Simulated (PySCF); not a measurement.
A species of formula C5H10ClNSi has this rotational fingerprint, computed with PBE0/pcSseg-1 in PySCF (dipole) on a GFN2-xTB geometry, gas phase:

| Item | Value |
| --- | --- |
| Rotational constants | A = 1907, B = 1004, C = 860.8 MHz |
| Dipole components | \|μa\| = 2.21 D, \|μb\| = 0.56 D, \|μc\| = 0.19 D |
| Inertial defect | -181.11 u·Å² |
| κ | -0.73 |

Problem. Which structure is it? (One computed conformer of each.)
A. `[CH3:1][CH2:2][Si@@H:3]([C:4]#[N:5])[CH2:6][CH2:7][Cl:8]` with C1–C2–Si3–C4 -49°, C2–Si3–C6–C7 -169°, Si3–C6–C7–Cl8 -58°
B. `[CH2:1]=[CH:2][CH2:3][Si@H:4]([Cl:5])/[N:6]=[CH:7]\[CH3:8]` with C1–C2–C3–Si4 109°, C2–C3–Si4–Cl5 -178°, C3–Si4–N6–C7 -113°
C. `[CH3:1][C@:2]([SiH3:3])([Cl:4])[CH2:5][CH2:6][C:7]#[N:8]` with C1–C2–C5–C6 179°, C2–C5–C6–C7 -176°
D. `[CH3:1][C@H:2]([C:3]#[N:4])[Si:5]([CH3:6])([CH3:7])[Cl:8]` with C1–C2–Si5–C6 -179°

Solution. D. It is C[C@H](C#N)[Si](C)(C)Cl, an asymmetric top, point group C1. The candidates at the same level (rigid rotor, commonest isotopes):

```json
{"SMILES": "CC[Si@@H](C#N)CCCl", "A (MHz)": "2099", "B (MHz)": "788.3", "C (MHz)": "673.1", "μa (D)": "1.11", "μb (D)": "4.10", "μc (D)": "0.90", "Δ (u·Å²)": "-131.01", "point group": "C1", "rotor": "asymmetric top"}
{"SMILES": "C[C@H](C#N)[Si](C)(C)Cl", "A (MHz)": "1907", "B (MHz)": "1004", "C (MHz)": "860.8", "μa (D)": "2.21", "μb (D)": "0.56", "μc (D)": "0.19", "Δ (u·Å²)": "-181.11", "point group": "C1", "rotor": "asymmetric top"}
{"SMILES": "C=CC[Si@H](Cl)/N=C\\C", "A (MHz)": "1307", "B (MHz)": "1107", "C (MHz)": "658.2", "μa (D)": "1.42", "μb (D)": "2.90", "μc (D)": "0.71", "Δ (u·Å²)": "-75.19", "point group": "C1", "rotor": "asymmetric top"}
{"SMILES": "C[C@]([SiH3])(Cl)CCC#N", "A (MHz)": "2047", "B (MHz)": "795.1", "C (MHz)": "726.9", "μa (D)": "3.72", "μb (D)": "1.54", "μc (D)": "0.69", "Δ (u·Å²)": "-187.30", "point group": "C1", "rotor": "asymmetric top"}
```

`C=CC[Si@H](Cl)/N=C\C` has A 31 % too low; `CC[Si@@H](C#N)CCCl` has C 22 % too low; `C[C@]([SiH3])(Cl)CCC#N` has B 21 % too low. No structure here is proved a minimum.

Time and hardware: 4 timed runs behind this (PBE0/pcSseg-1 NMR shielding; inputs of 18 atoms) needed 23 to 69 s of wall time each, on one thread of AMD EPYC 9R45 or Arm Neoverse N1. The hosts were shared with other jobs.
